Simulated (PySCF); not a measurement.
C₃H₇FGeO₂.
Atom-mapped SMILES: `[F:1][CH2:2][C@@H:3]1[CH2:4][O:5][GeH2:6][O:7]1`

Geometry (PBE0-D3(BJ)/def2-SVP, Å), atoms numbered from 1 in this order:
```xyz
14
C3H7FGeO2 angstrom
F     -2.3257    0.7860    1.2391
C     -1.8503   -0.1196    0.3246
C     -0.3518   -0.2563    0.4788
C      0.3929    1.0763    0.3020
O      1.7349    0.8044   -0.0410
Ge     1.7779   -0.7239   -0.9652
O      0.0995   -1.1606   -0.5099
H     -2.3420   -1.0927    0.4835
H     -2.0841    0.2322   -0.6952
H     -0.1299   -0.6577    1.4883
H     -0.1006    1.6725   -0.4926
H      0.3683    1.6661    1.2303
H      2.8475   -1.6565   -0.3825
H      1.8584   -0.5440   -2.4881
```

Definitions: NICS(0) = −σiso at the ring centroid; NICS(1) = −σiso and NICS(1)zz = −σzz at ±1 Å along the ring normal z. Level: GIAO B97-2/pcSseg-1 (PySCF, non-relativistic, gas phase) on the PBE0-D3(BJ)/def2-SVP geometry, one conformer. Spin–orbit coupling is left out although an atom past zinc is present.

Ring bond lengths (Å): C3–C4 1.537, C4–O5 1.412, O5–Ge6 1.787, Ge6–O7 1.793, O7–C3 1.414.

Give the NICS values of each ring in ppm.

```json
{"ring": "C3–C4–O5–Ge6–O7", "type": "5-membered ring with Ge and 2 O; formal bonds all single", "NICS(0)": "-8.0", "NICS(1), two faces": "-2.9 / -3.2", "NICS(1)zz, two faces": "-4.9 / -4.7", "rms pucker (Å)": "0.14", "centre to ring atoms, mean (Å)": "1.33"}
```

What can be read from them?

- C3–C4–O5–Ge6–O7: mean NICS(1)zz -4.8 ppm, shielded. C3, C4, Ge6 have four or more neighbours; no verdict on aromaticity is drawn.

What field does 7.05 T along the ring normal induce along that normal at the second NICS(1) probe listed for ring C3–C4–O5–Ge6–O7, 1 Å off the ring?

NICSzz × B0 = -4.7 ppm × 7.05 T = -33 μT, against the applied field.

How do the values depend on the level or the medium?

```
                              level  NICS(0), C3–C4–O5–Ge6–O7  mean NICS(1)zz, C3–C4–O5–Ge6–O7
                B97-2/pcSseg-1, gas                      -8.0                             -4.8
                 PBE0/pcSseg-1, gas                      -8.1                             -4.8
     PBE0/pcSseg-1, IEF-PCM acetone                      -8.0                             -4.7
PBE0/pcSseg-1, IEF-PCM acetonitrile                      -8.0                             -4.7
```

The geometry is the same throughout; the continuum's cavity takes Bondi-type radii × 1.2.

Wall times with 14 atoms in the input: B97-2/pcSseg-1 NMR shielding, 23 s; PBE0/pcSseg-1 NMR shielding (3 runs), 23 to 31 s each. They ran on one thread of Arm Neoverse V1. Each time covers all that its run computed. The hosts were shared, so the times are rough.
